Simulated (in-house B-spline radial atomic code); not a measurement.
**Response and correlation of Rg83+**

Closed shell [Ar] 3d10. Computed with an all-electron radial atomic-structure program (B-spline basis): Dirac-Hartree-Fock, relativistic RPA (time-dependent Dirac-Hartree-Fock) for the response and second-order many-body perturbation theory for correlation, no-pair Dirac-Coulomb Hamiltonian, finite nucleus.

The configuration is carried over from the isoelectronic series.

| multipole (bohr³, bohr⁵, bohr⁷) | uncoupled | coupled RPA |
| --- | --- | --- |
| dipole | 0.00028727 | 0.00028325 |
| quadrupole | 5.3676e-06 | 5.4598e-06 |
| octupole | 1.4599e-07 | ? |

(1) What is the coupled octupole polarisability?

(2) Which subshells carry the dipole polarisability?

(3) What does the dipole shielding factor come to?

Dipole polarisability at imaginary frequency:

| u (Eh) | α(iu) (bohr³) |
| --- | --- |
| 0 | 0.0002832 |
| 15.4 | 0.000282 |
| 38.5 | 0.0002756 |
| 77 | 0.0002554 |
| 115 | 0.0002284 |
| 154 | 0.0001991 |
| 231 | 0.0001477 |
| 308 | 0.0001099 |
| 385 | 8.354e-05 |
| 539 | 5.19e-05 |
| 770 | 2.948e-05 |
| 1150 | 1.485e-05 |
| 1540 | 8.813e-06 |
| 2310 | 4.177e-06 |
| 3850 | 1.585e-06 |
| 7700 | 4.127e-07 |

(4) What dispersion coefficients follow for two such ions (the dispersion part alone)?

Lowest J = 1 odd-parity excitations:

```json
{"energy (eV)": "4556.1", "oscillator strength": "0.269", "leading channel": "3d3/2 → p1/2", "weight": "1.0"}
{"energy (eV)": "5019.8", "oscillator strength": "0.791", "leading channel": "3p3/2 → s1/2", "weight": "0.577"}
{"energy (eV)": "5060.9", "oscillator strength": "0.0179", "leading channel": "3d5/2 → p3/2", "weight": "0.577"}
{"energy (eV)": "5502.3", "oscillator strength": "0.0289", "leading channel": "3d3/2 → p3/2", "weight": "0.999"}
{"energy (eV)": "5758.5", "oscillator strength": "0.0192", "leading channel": "3d5/2 → f5/2", "weight": "0.973"}
{"energy (eV)": "5870.1", "oscillator strength": "4.12", "leading channel": "3d5/2 → f7/2", "weight": "0.959"}
{"energy (eV)": "6267.2", "oscillator strength": "4", "leading channel": "3d3/2 → f5/2", "weight": "0.986"}
{"energy (eV)": "6461.9", "oscillator strength": "0.137", "leading channel": "3p3/2 → d3/2", "weight": "0.998"}
```

Second-order correlation energy by the highest angular momentum of the excited pair (hartree): s -0.05574, p -0.3021, d -0.516, f -0.5696, g -0.1868, h -0.08093, i -0.03649, k -0.0184.

(5) What is the second-order correlation energy at the partial-wave limit?

Results:

(1) 1.49e-07 atomic units, +2 % against the uncoupled value.

(2) 3d5/2 48.1 %, 3d3/2 29.2 %, 3p3/2 18.8 %.

(3) The dipole shielding factor is 0.253, against the exact N/Z = 28/111 = 0.252 of the non-relativistic theorem.

(4) C6 = (3/π)∫α(iu)²du = 1.469e-05 hartree·bohr⁶ and C8 = 1.472e-06 hartree·bohr⁸.

(5) The listed waves sum to -1.7661 hartree; extrapolating the increments as (l + 1/2)⁻⁴ gives -1.8037 hartree, -1.75 eV per electron.

Run time: the calculation behind this took 2.8 s (wall time) on one thread (processor not recorded).
